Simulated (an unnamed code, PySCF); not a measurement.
Molecule: C2Si, net charge 0, singlet state, in the linear Si–C–C form (the ground-state structure is a T-shaped ring). 
Coordinates optimised at B3LYP-D3(BJ)/def2-TZVP (unnamed code):
SMILES: [C][C][Si]
```xyz
3

Si     0.0000     0.0000    -1.0755
C      0.0000     0.0000     0.6164
C      0.0000     0.0000     1.8931
```
Charge 0, spin multiplicity 1.

Total electronic energies in hartree. Correlated levels leave the core frozen; radicals and triplets are spin-unrestricted; no spin-orbit term is included. Non-relativistic. CBS marks a two-point X^-3 extrapolation of the correlation energy; Hartree-Fock from the larger set.

In the largest basis the Hartree-Fock reference is not the lowest determinant (it is unstable), so the MP2 row is strained. 

```csv
level,program,energy (Eh)
revPBE-D4/def2-TZVPD,unnamed code + dftd4,…
MN15-D3(BJ)/def2-TZVPD,PySCF + dftd3,-365.35300
CAM-B3LYP/def2-TZVPD,unnamed code,…
wB97X-V/def2-TZVPD,unnamed code,…
B2GP-PLYP/def2-TZVPD,unnamed code,-365.31431
"RI-MP2/CBS(aug-cc-pV(T+d)Z,aug-cc-pV(Q+d)Z)",unnamed code,-364.9486
CCSD/STO-3G,unnamed code,-360.36520
CCSD/6-31G,unnamed code,-364.64904
"CCSD(T)/CBS(aug-cc-pV(T+d)Z,aug-cc-pV(Q+d)Z)",unnamed code,-364.9851
```

**Question.** What belongs in the gaps?

**Answer.** 
- revPBE-D4/def2-TZVPD, energy (Eh): -365.48864
- CAM-B3LYP/def2-TZVPD, energy (Eh): -365.51340
- wB97X-V/def2-TZVPD, energy (Eh): -365.47398
